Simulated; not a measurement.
Results of a calculation; reference values are marked as such.
Ionisation ladder of tantalum, from Ta I to Ta XI. Each ion is in the ground configuration listed by NIST, and IE = E(next ion) - E(this ion). Code: a radial shooting solver on a logarithmic mesh with Libxc functionals. Model: Dirac Kohn-Sham, PBE, spin-unpolarised, spherical densities, finite nucleus; open shells fill j = l - 1/2 first; Fermi nuclear charge, rms radius 5.3507 fm.

\begin{tabular}{lrrrrrrrr}
species & configuration & E (hartree) & IE, Delta-SCF (eV) & -e(HOMO) (eV) & HOMO & IE, NIST (eV) & kind & error (eV) \\ \hline
Ta I & [Xe] 4f14 5d3 6s2 & -15623.6387 & 8.368 & 3.740 & 5d3/2 & 7.550 & exp. & +0.819 \\
Ta II & [Xe] 4f14 5d3 6s1 & -15623.3311 & 14.858 & 10.657 & 5d3/2 & 16.2 & semi-emp. & -1.342 \\
Ta III & [Xe] 4f14 5d3 & -15622.7851 & 23.864 & 18.507 & 5d3/2 & 23 & theory & +0.764 \\
Ta IV & [Xe] 4f14 5d2 & -15621.9081 & 35.434 & 29.449 & 5d3/2 & 35 & theory & +0.434 \\
Ta V & [Xe] 4f14 5d1 & -15620.6059 & 48.082 & 41.598 & 5d3/2 & 48.27 & semi-emp. & -0.190 \\
Ta VI & [Xe] 4f14 & -15618.8389 & 94.172 & 81.303 & 4f7/2 & 94.01 & semi-emp. & +0.162 \\
Ta VII & [Xe] 4f13 & -15615.3782 & 120.44 & 107.37 & 4f7/2 & 119 & theory & +1.4 \\
Ta VIII & [Kr] 4d10 4f13 5s2 5p5 & -15610.9521 & 138.43 & 127.47 & 4f7/2 & 139 & theory & -0.6 \\
Ta IX & [Kr] 4d10 4f13 5s2 5p4 & -15605.8649 & 156.87 & 147.58 & 5p3/2 & 159 & theory & -2.1 \\
Ta X & [Kr] 4d10 4f13 5s2 5p3 & -15600.1002 & 175.71 & 166.23 & 5p3/2 & 180 & theory & -4.3 \\
Ta XI & [Kr] 4d10 4f13 5s2 5p2 & -15593.6428 & 207.65 & 191.64 & 4f7/2 & 213 & theory & -5.3 \\
\end{tabular}

Reference values: NIST Atomic Spectra Database (exp. = measured, semi-emp. = semi-empirical, theory = theoretical value adopted there). Errors are taken from the NIST values before rounding. The ionisation energy per charge of the ion left behind rises most, in proportion, at Ta VI ([Xe] 4f14), from 9.616 to 15.695 eV. Against the entries that are not theoretical the mean signed error is +0.6 % and the largest +10.8 %. Spin polarisation and multiplet splitting are left out, so open shells lie too high by an amount that depends on their filling.

Beside tabulated values, note that spin-unpolarised runs miss the spin-polarisation part of the exchange energy of open shells.

Timing: 12 timed runs behind this took 0.19 to 5.2 s of wall time each (median 0.21 s), on one thread (processor not recorded).
